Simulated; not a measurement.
Results of a calculation; reference values are marked as such.
Charge is removed step by step from the 5p (averaged over the sub-levels emptied) level of Pu+, starting from [Rn] 5f6 7s1. Code: a radial shooting solver on a logarithmic mesh with Libxc functionals. Model: Dirac Kohn-Sham, PBE, spin-unpolarised, spherical densities, point nucleus; open shells are shared between the two j in proportion to 2j + 1.

removed (e)  E - E(0) (eV)  eigenvalue (eV)  E minus straight line (eV)
0                    0.000          -233.96                       0.000
0.1                 23.475          -235.55                      -0.766
0.2                 47.112          -237.18                      -1.370
0.3                 70.913          -238.85                      -1.809
0.4                 94.883          -240.55                      -2.080
0.5                 119.03          -242.29                      -2.179
0.6                 143.34          -244.05                      -2.104
0.7                 167.84          -245.84                      -1.850
0.8                 192.51          -247.65                      -1.417
0.9                 217.37          -249.49                      -0.801
1                   242.41          -251.35                       0.000

Removing the whole electron costs 242.41 eV by Delta-SCF, against 233.96 eV from minus the eigenvalue at the starting occupation. Slater's transition state (half an electron removed) gives 242.29 eV. Integrating minus the eigenvalue over the occupation (Janak's theorem) gives 242.41 eV. The mean slope of the eigenvalue, de/dn, is 17.4 eV per electron.

Time and hardware: 11 timed runs behind this took 0.2 to 0.23 s of wall time each (median 0.21 s), on one thread (processor not recorded).
